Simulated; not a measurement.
Basis-set extrapolation for CH₅BOSSi (`O=CSB[SiH3]`) (PBE0-D4/def2-TZVP geometry, frozen core, the Gaussian-basis code of the program). Multiplicity 1, RHF reference.

```tsv
	def2-TZVPP	def2-QZVPP
HF	-826.858716	-826.885039
MP2 correlation	-0.785438	-0.844801
CCSD(T) correlation	-0.874112	not run
```

Energies in hartree. Use E(X) = E(∞) + A·exp(−7.88·√X) for Hartree–Fock and E(X) = E(∞) + B·X^(−2.97) for correlation, with X = 3 and 4, and add CCSD(T) minus MP2 of the smaller set to the MP2 limit.

What is the CCSD(T) energy at the basis-set limit?

HF limit: -826.885039 + (-0.026323) × 0.13774 = -826.88866. MP2 limit: -0.844801 + (-0.059363) × 0.74074 = -0.88877. Higher-order term: -0.874112 − (-0.785438) = -0.08867. Total: -827.86610 hartree, 3.63 eV below CCSD(T)/def2-TZVPP.

Wall times of runs on this molecule (10 atoms): PBE0-D4/def2-TZVPP single point, 1.6 s; CCSD(T)/def2-TZVPP single point, 41 s. They ran on 4 threads of AMD EPYC 9R45. The hosts were shared with other jobs. The program was a development build.
